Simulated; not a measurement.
Computed order of ionisation of curium. At each step one electron was removed from each of the four highest sub-shells of the ion before, moves of one valence electron (up to charge 6) and the configuration listed by NIST were tried, and the lowest configuration was kept. Level of theory: scalar-relativistic Kohn-Sham, BLYP, spin-polarised, spherical densities, finite nucleus; Fermi nuclear charge, rms radius of each element as measured or else 0.836 A^(1/3) + 0.57 fm (a radial shooting solver on a logarithmic mesh with Libxc functionals). Open shells are filled with parallel spins first.

| species | lowest configuration found | NIST configuration | margin to the next tried (eV) | IE (eV) | NIST IE (eV) | kind |
|---|---|---|---|---|---|---|
| Cm | [Rn] 5f8 7s2 | [Rn] 5f7 6d1 7s2 lies 0.763 eV higher | 0.763 | 6.091 | 5.992 | exp. |
| Cm+ | [Rn] 5f8 7s1 | [Rn] 5f7 7s2 lies 0.134 eV higher | 0.134 | 12.369 | 12.4 | semi-emp. |
| Cm2+ | [Rn] 5f8 | same | 0.861 | 21.263 | 20.1 | semi-emp. |
| Cm3+ | [Rn] 5f7 | same | 9.661 | 39.605 | 37.7 | semi-emp. |
| Cm4+ | [Rn] 5f6 | same | 13.974 | 55.628 | 51 | theory |
| Cm5+ | [Rn] 5f5 | same | 12.294 | 72.777 | 69 | theory |
| Cm6+ | [Rn] 5f4 | same | 10.135 | 90.920 | 97 | theory |
| Cm7+ | [Rn] 5f3 | differs (not computed) | 7.724 | 109.96 | 112 | theory |
| Cm8+ | [Rn] 5f2 | differs (not computed) | 5.092 | 129.82 | 128 | theory |
| Cm9+ | [Rn] 5f1 | differs (not computed) | 2.266 | 149.72 | 144 | theory |
| Cm10+ | [Hg] 5f1 6p5 | differs (not computed) | 0.731 | 165.02 | 167 | theory |
| Cm11+ | [Hg] 5f1 6p4 | differs (not computed) | 3.609 | 180.54 | 190 | theory |
| Cm12+ | [Hg] 5f1 6p3 | differs (not computed) | 6.676 | 200.55 | 213 | theory |
| Cm13+ | [Hg] 5f1 6p2 | same | 5.627 | 216.97 | 235 | theory |

Reference values: NIST Atomic Spectra Database (exp. = measured, semi-emp. = semi-empirical, theory = theoretical value adopted there). Open shells are spherical and high-spin; term and fine-structure splittings are not resolved. Spin-orbit splitting is averaged out at the scalar-relativistic level. Tried without a valid solution: [Rn] 5f9 7s1.

Beside tabulated values, note that scalar-relativistic runs lack spin-orbit coupling.

Run times: 15 timed runs behind this needed 0.24 to 0.35 s of wall time each (median 0.25 s), on one thread (processor not recorded).
